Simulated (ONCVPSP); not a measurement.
## platinum (Pt): ONCV pseudisation with PBEsol, non-relativistic reference atom.

ONCVPSP 4.0.1 input, shortened (lines: element, Z, core and valence counts, functional; n l f; lmax; l rc ep ncon nbas qcut; lloc lpopt rc5 dvloc0; l nproj debl; icmod fcfact rcfact), PBEsol, non-relativistic:

```
  Pt 78.00   10    3  -116133      upf
    1    0    2.00
    2    0    2.00
    2    1    6.00
    3    0    2.00
    3    1    6.00
    3    2   10.00
    4    0    2.00
    4    1    6.00
    4    2   10.00
    4    3   14.00
    5    0    2.00
    5    1    6.00
    5    2    8.00
    2
    0    1.80    0.00    4    8    6.20
    1    1.65    0.00    5    9    9.50
    2    2.80    0.00    3    7    8.20
    1    5    1.65    0.00
    0    1    3.10
    1    0    1.80
    2    1    2.80
    3    3.50    1.60
```

All-electron outer shells of the reference configuration (PBEsol, non-relativistic, ld1.x):

```csv
shell,level (eV),outermost node (bohr),outermost maximum (bohr)
5s,-100.55,0.54,0.96
5p,-71.42,0.55,1.02
5d,-26.65,0.57,1.23
```

Problem. Does the generator finish with these settings?

Solution. Yes, a potential is produced and its reference levels are reproduced.

Problem. Estimate the cutoffs (Ha) at which the residual kinetic energy of the hardest occupied pseudo-wave falls to 1 and 0.1 mHa per electron.

Solution. 32 Ha and 37 Ha.

Problem. What does a ghost test show?

Solution. No bound ghost flagged; GHOST(+) flagged for d at 286.2 eV.

Problem. Which valence shell sets the plane-wave cutoff?

Solution. 5p: 32 Ha for 1 mHa per electron, against 15 Ha for 5d.

Its largest configuration-test error is +31 meV (5s2 5p6 5d7). 2 of 4 tests not solved or not reliable.

Timing: the ONCVPSP run behind this took 5 s of wall time on one thread (processor not recorded).
